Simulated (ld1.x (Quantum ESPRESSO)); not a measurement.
## Pseudopotential generation for Sm: TM, revPBE, scalar-relativistic.

ld1.x (Quantum ESPRESSO) 7.5 was run on this input:

```
&input
   title='Sm', zed=62., rel=1, dft='REVPBE', iswitch=3,
   config='[Xe] 4f6 5d0 6s1 6p1',
   nld=4, rlderiv=2.90, eminld=-5.0, emaxld=5.0, deld=0.02
 /
 &inputp
   pseudotype=2, tm=.true., lloc=0,
   nlcc=.true., new_core_ps=.true., rcore=0.50,
   file_pseudopw='Sm.UPF', file_wfcaegen='ae.wfc', file_wfcncgen='nc.wfc', file_beta='beta', file_chi='chi'
 /
4
5P  2  1   6.00   0.00  2.50  2.50  0.0
5D  3  2   0.00   0.00  2.65  2.65  0.0
4F  4  3   6.00   0.00  0.75  0.75  0.0
5S  1  0   2.00   0.00  1.35  1.35  0.0
 &test
   configts(1)='4f6 5s2 5p6 5d0 6s1 6p1'
 /
```

Command:

```bash
ld1.x < Sm.in > Sm.out
```

Resulting log (shortened: banner, matrices, multipoles, cross overlaps and the repeated all-electron block are left out):

```
Program LD1 v.7.5
     --------------------------- All-electron run ----------------------------

     Sm
     scalar relativistic calculation

     atomic number is 62.00
     dft =REVPBE   lsd =0 sic =0 latt =0  beta=0.20 tr2=1.0E-14
     Exchange-correlation= REVPBE
                           (   1   4   4   4   0   0   0)
     mesh =1259 r(mesh) =  99.27220 a.u. xmin = -7.00 dx = 0.01250
     1 Ry =  13.60569312 eV, c = 137.03599908

     n l     nl                  e(Ry)          e(Ha)          e(eV)
     1 0     1S 1( 2.00)     -3431.1322     -1715.5661    -46682.9322
     2 0     2S 1( 2.00)      -560.7584      -280.3792     -7629.5068
     2 1     2P 1( 6.00)      -500.1622      -250.0811     -6805.0531
     3 0     3S 1( 2.00)      -122.9339       -61.4669     -1672.6008
     3 1     3P 1( 6.00)      -103.9957       -51.9978     -1414.9332
     4 0     4S 1( 2.00)       -24.5044       -12.2522      -333.3992
     4 1     4P 1( 6.00)       -18.2831        -9.1415      -248.7542
     3 2     3D 1(10.00)       -78.3837       -39.1919     -1066.4649
     5 0     5S 1( 2.00)        -3.2775        -1.6387       -44.5920
     5 1     5P 1( 6.00)        -1.8037        -0.9019       -24.5411
     4 2     4D 1(10.00)        -9.5595        -4.7798      -130.0637
     4 3     4F 1( 6.00)        -0.2731        -0.1366        -3.7162
     5 2     5D 1( 0.00)        -0.1897        -0.0948        -2.5809
     6 0     6S 1( 1.00)        -0.3103        -0.1552        -4.2225
     6 1     6P 1( 1.00)        -0.1303        -0.0651        -1.7728

     final scf error:  5.7E-15 reached in  35 iterations

     Etot =  -20854.829472 Ry,  -10427.414736 Ha, -283744.409932 eV

     Ekin =   22294.389674 Ry,   11147.194837 Ha,  303330.624272 eV
     Encl =  -50764.645553 Ry,  -25382.322776 Ha, -690688.188888 eV
     Eh   =    8086.443015 Ry,    4043.221508 Ha,  110021.662124 eV
     Exc  =    -471.016609 Ry,    -235.508305 Ha,   -6408.507440 eV

     normalization and overlap integrals

     s(1S/1S) =  1.000000  <r> =   0.0227  <r2> =    0.0007  r(max) =   0.0144
     s(2S/2S) =  1.000000  <r> =   0.0970  <r2> =    0.0111  r(max) =   0.0819
     s(2P/2P) =  1.000000  <r> =   0.0855  <r2> =    0.0089  r(max) =   0.0662
     s(3S/3S) =  1.000000  <r> =   0.2549  <r2> =    0.0742  r(max) =   0.2341
     s(3P/3P) =  1.000000  <r> =   0.2533  <r2> =    0.0743  r(max) =   0.2283
     s(4S/4S) =  1.000000  <r> =   0.5791  <r2> =    0.3784  r(max) =   0.5408
     s(4P/4P) =  1.000000  <r> =   0.6132  <r2> =    0.4276  r(max) =   0.5615
     s(3D/3D) =  1.000000  <r> =   0.2309  <r2> =    0.0627  r(max) =   0.1869
     s(5S/5S) =  1.000000  <r> =   1.4097  <r2> =    2.2357  r(max) =   1.2654
     s(5P/5P) =  1.000000  <r> =   1.6555  <r2> =    3.1155  r(max) =   1.4339
     s(4D/4D) =  1.000000  <r> =   0.6707  <r2> =    0.5221  r(max) =   0.5903
     s(4F/4F) =  1.000000  <r> =   1.0112  <r2> =    1.4291  r(max) =   0.6129
     s(5D/5D) =  1.000000  <r> =   3.1416  <r2> =   12.3056  r(max) =   2.1125
     s(6S/6S) =  1.000000  <r> =   4.2731  <r2> =   20.7049  r(max) =   3.6615
     s(6P/6P) =  1.000000  <r> =   5.8184  <r2> =   38.6719  r(max) =   4.8811

     ------------------------ End of All-electron run ------------------------

     --------------------- Generating NC pseudopotential ---------------------

      Generating local pot.: lloc=0, matching radius rcloc =   1.3500

      Computing core charge for nlcc:

       r > 0.50 : true rho core
      Core charge pseudized with two Bessel functions
      Integrated core pseudo-charge :  23.16

      Wfc   5P  rcut= 2.516  Using Troullier-Martins method

      Wfc   5D  rcut= 2.646  Using Troullier-Martins method

      Wfc   4F  rcut= 0.758  Using Troullier-Martins method

     ------------------- End of pseudopotential generation -------------------

     Computing logarithmic derivative in   2.90559
     Computing logarithmic derivative in   2.90559
     Computing the partial wave expansion
       no projector for channel:   0
     R is outside the sphere for l=    1 j= 0.00
     R is outside the sphere for l=    2 j= 0.00
     R is outside the sphere for l=    3 j= 0.00

     ---------------------- Testing the pseudopotential ----------------------

     Sm
     scalar relativistic calculation

     atomic number is 62.00   valence charge is 16.00
     dft =REVPBE   lsd =0 sic =0 latt =0  beta=0.20 tr2=1.0E-14
     mesh =1259 r(mesh) =  99.27220 xmin = -7.00 dx = 0.01250

     n l     nl             e AE (Ry)        e PS (Ry)    De AE-PS (Ry)
     4 3     4F   1( 6.00)       -0.27313       -0.27247       -0.00067
     1 0     5S   1( 2.00)       -3.27745       -3.27749        0.00004
     2 1     5P   1( 6.00)       -1.80374       -1.80374        0.00000
     3 2     5D   1( 0.00)       -0.18969       -0.18969       -0.00000
     2 0     6S   1( 1.00)       -0.31035       -0.31290        0.00255
     3 1     6P   1( 1.00)       -0.13030       -0.13170        0.00141

     eps = 9.6E-15  iter = 17

     Etot =  -20854.829472 Ry,  -10427.414736 Ha, -283744.409932 eV
     Etotps =  -228.559134 Ry,    -114.279567 Ha,   -3109.705441 eV

     Ekin =     200.316269 Ry,     100.158135 Ha,    2725.441685 eV
     Encl =    -299.971396 Ry,    -149.985698 Ha,   -4081.318765 eV
     Ehrt =     147.136397 Ry,      73.568198 Ha,    2001.892661 eV
     Ecxc =     -93.489759 Ry,     -46.744879 Ha,   -1271.992965 eV
     (Ecc =     -65.216958 Ry,     -32.608479 Ha,    -887.321916 eV)
     Epseu=    -182.550645 Ry,     -91.275323 Ha,   -2483.728057 eV

     ---------------------- End of pseudopotential test ----------------------
```

ld1.x takes every shell without a wave as core, so the model core holds the 6p, 6s electrons as well and exchange and correlation see them twice. This cancels in the reference configuration, but the file is broken for other ones, and its errors say nothing about a proper core correction.

Generation and configuration tests took about 2.7 s on one core of a shared server CPU.

Transferability test of the new file with ld1.x, input:

```
&input
   title='Sm', zed=62., rel=1, dft='REVPBE', iswitch=2,
   config='[Xe] 4f6 5d0 6s1 6p1'
 /
 &test
   file_pseudo='Sm.UPF', nconf=8,
   configts(1)='4f6 5s2 5p6 5d0 6s1 6p1',
   configts(2)='4f6 5s2 5p6 5d0 6s2 6p0',
   configts(3)='4f6 5s2 5p6 5d0 6s1 6p0',
   configts(4)='4f6 5s2 5p6 5d0 6s0 6p0',
   configts(5)='4f6 5s2 5p6 5d0.5 6s1.5 6p0',
   configts(6)='4f4 5s2 5p6 5d0 6s0 6p0',
   configts(7)='4f7 5s2 5p6 5d0 6s0 6p0',
   configts(8)='4f6 5s2 5p6 5d0 6s0 6p2'
 /
```

```bash
ld1.x < Sm.test.in > Sm.test.out
```

Pseudopotential blocks of its output, shortened (energy terms left out; the distinct warnings before each block abridged to one line each):

```
     BEWARE! Errors in PS-KS equations
     ---------------------- Testing the pseudopotential ----------------------

     n l     nl             e AE (Ry)        e PS (Ry)    De AE-PS (Ry)
     4 3     4F   1( 6.00)       -0.27313       -0.27247       -0.00067
     1 0     5S   1( 2.00)       -3.27745       -3.27749        0.00004
     2 1     5P   1( 6.00)       -1.80374       -1.80374        0.00000
     3 2     5D   1( 0.00)       -0.18969       -0.18969       -0.00000
     2 0     6S   1( 1.00)       -0.31035       -0.31290        0.00255
     3 1     6P   1( 1.00)       -0.13030       -0.13170        0.00141

     eps = 1.2E-15  iter = 26

     Etot =  -20854.829472 Ry,  -10427.414736 Ha, -283744.409933 eV
     Etotps =  -228.559131 Ry,    -114.279566 Ha,   -3109.705401 eV

     ---------------------- End of pseudopotential test ----------------------

          BEWARE! Errors in PS-KS equations
     ---------------------- Testing the pseudopotential ----------------------

     n l     nl             e AE (Ry)        e PS (Ry)    De AE-PS (Ry)
     4 3     4F   1( 6.00)       -0.17987       -0.18544        0.00557  !
     1 0     5S   1( 2.00)       -3.18027       -3.18628        0.00601  !
     2 1     5P   1( 6.00)       -1.70761       -1.71365        0.00604  !
     3 2     5D   1( 0.00)       -0.12026       -0.12361        0.00336
     2 0     6S   1( 2.00)       -0.25985       -0.26465        0.00480
     3 1     6P   1( 0.00)       -0.08852       -0.09631        0.00779  !

     eps = 6.4E-15  iter = 12

     Etot =  -20855.005521 Ry,  -10427.502760 Ha, -283746.805195 eV
     Etotps =  -228.734193 Ry,    -114.367097 Ha,   -3112.087240 eV
     dEtot_ae =      -0.176049 Ry
     dEtot_ps =      -0.175062 Ry,   Delta E=      -0.000987 Ry

     ---------------------- End of pseudopotential test ----------------------

          ---------------------- Testing the pseudopotential ----------------------

     n l     nl             e AE (Ry)        e PS (Ry)    De AE-PS (Ry)
     4 3     4F   1( 6.00)       -0.62553       -0.63607        0.01054  !
     1 0     5S   1( 2.00)       -3.63077       -3.64222        0.01146  !
     2 1     5P   1( 6.00)       -2.15722       -2.16806        0.01084  !
     3 2     5D   1( 0.00)       -0.52275       -0.53586        0.01311  !
     2 0     6S   1( 1.00)       -0.60984       -0.63490        0.02505  !
     3 1     6P   1( 0.00)       -0.38563       -0.41865        0.03302  !

     eps = 8.3E-15  iter = 17

     Etot =  -20854.574385 Ry,  -10427.287192 Ha, -283740.939291 eV
     Etotps =  -228.288575 Ry,    -114.144287 Ha,   -3106.024294 eV
     dEtot_ae =       0.255087 Ry
     dEtot_ps =       0.270556 Ry,   Delta E=      -0.015469 Ry

     ---------------------- End of pseudopotential test ----------------------

          ---------------------- Testing the pseudopotential ----------------------

     n l     nl             e AE (Ry)        e PS (Ry)    De AE-PS (Ry)
     4 3     4F   1( 6.00)       -1.14978       -1.15794        0.00816  !
     1 0     5S   1( 2.00)       -4.16000       -4.17007        0.01006  !
     2 1     5P   1( 6.00)       -2.68200       -2.69201        0.01000  !
     3 2     5D   1( 0.00)       -0.99670       -1.00989        0.01319  !
     2 0     6S   1( 0.00)       -1.01312       -1.04362        0.03050  !
     3 1     6P   1( 0.00)       -0.72940       -0.78590        0.05650  !

     eps = 9.5E-15  iter = 13

     Etot =  -20853.768048 Ry,  -10426.884024 Ha, -283729.968519 eV
     Etotps =  -227.451736 Ry,    -113.725868 Ha,   -3094.638520 eV
     dEtot_ae =       1.061424 Ry
     dEtot_ps =       1.107395 Ry,   Delta E=      -0.045971 Ry

     ---------------------- End of pseudopotential test ----------------------

          ---------------------- Testing the pseudopotential ----------------------

     n l     nl             e AE (Ry)        e PS (Ry)    De AE-PS (Ry)
     4 3     4F   1( 6.00)       -0.13799       -0.14728        0.00930  !
     1 0     5S   1( 2.00)       -3.13469       -3.14200        0.00730  !
     2 1     5P   1( 6.00)       -1.66533       -1.67273        0.00740  !
     3 2     5D   1( 0.50)       -0.09678       -0.10225        0.00546  !
     2 0     6S   1( 1.50)       -0.24411       -0.25238        0.00827  !
     3 1     6P   1( 0.00)       -0.08124       -0.09153        0.01029  !

     eps = 3.1E-16  iter = 20

     Etot =  -20854.933716 Ry,  -10427.466858 Ha, -283745.828234 eV
     Etotps =  -228.661265 Ry,    -114.330632 Ha,   -3111.094995 eV
     dEtot_ae =      -0.104243 Ry
     dEtot_ps =      -0.102133 Ry,   Delta E=      -0.002110 Ry

     ---------------------- End of pseudopotential test ----------------------

          BEWARE! Errors in PS-KS equations
     ---------------------- Testing the pseudopotential ----------------------

     n l     nl             e AE (Ry)        e PS (Ry)    De AE-PS (Ry)
     4 3     4F   1( 4.00)       -3.80684       -3.90562        0.09878  !
     1 0     5S   1( 2.00)       -6.39880       -6.38458       -0.01422  !
     2 1     5P   1( 6.00)       -4.76851       -4.78236        0.01385  !
     3 2     5D   1( 0.00)       -2.70206       -2.68366       -0.01840  !
     2 0     6S   1( 0.00)       -2.29116       -2.32038        0.02922  !
     3 1     6P   1( 0.00)       -1.84592       -1.90465        0.05873  !

     eps = 3.0E-15  iter = 21

     Etot =  -20848.939678 Ry,  -10424.469839 Ha, -283664.275194 eV
     Etotps =  -222.542052 Ry,    -111.271026 Ha,   -3027.838866 eV
     dEtot_ae =       5.889795 Ry
     dEtot_ps =       6.017079 Ry,   Delta E=      -0.127285 Ry

     ---------------------- End of pseudopotential test ----------------------

          ---------------------- Testing the pseudopotential ----------------------

     n l     nl             e AE (Ry)        e PS (Ry)    De AE-PS (Ry)
     4 3     4F   1( 7.00)       -0.24020       -0.26279        0.02260  !
     1 0     5S   1( 2.00)       -3.31687       -3.35528        0.03841  !
     2 1     5P   1( 6.00)       -1.88531       -1.91546        0.03014  !
     3 2     5D   1( 0.00)       -0.37719       -0.40876        0.03156  !
     2 0     6S   1( 0.00)       -0.52105       -0.55916        0.03811  !
     3 1     6P   1( 0.00)       -0.32745       -0.37336        0.04592  !

     eps = 1.8E-15  iter = 23

     Etot =  -20854.425847 Ry,  -10427.212923 Ha, -283738.918327 eV
     Etotps =  -228.117965 Ry,    -114.058983 Ha,   -3103.703031 eV
     dEtot_ae =       0.403626 Ry
     dEtot_ps =       0.441166 Ry,   Delta E=      -0.037540 Ry

     ---------------------- End of pseudopotential test ----------------------

          BEWARE! Errors in PS-KS equations
     ---------------------- Testing the pseudopotential ----------------------

     n l     nl             e AE (Ry)        e PS (Ry)    De AE-PS (Ry)
     4 3     4F   1( 6.00)       -0.35919       -0.35257       -0.00662  !
     1 0     5S   1( 2.00)       -3.36712       -3.36168       -0.00544  !
     2 1     5P   1( 6.00)       -1.89184       -1.88638       -0.00546  !
     3 2     5D   1( 0.00)       -0.25218       -0.24953       -0.00265
     2 0     6S   1( 0.00)       -0.35190       -0.35333        0.00143
     3 1     6P   1( 2.00)       -0.16529       -0.16151       -0.00378

     eps = 4.9E-15  iter = 16

     Etot =  -20854.646347 Ry,  -10427.323173 Ha, -283741.918386 eV
     Etotps =  -228.372522 Ry,    -114.186261 Ha,   -3107.166455 eV
     dEtot_ae =       0.183125 Ry
     dEtot_ps =       0.186609 Ry,   Delta E=      -0.003484 Ry

     ---------------------- End of pseudopotential test ----------------------
```
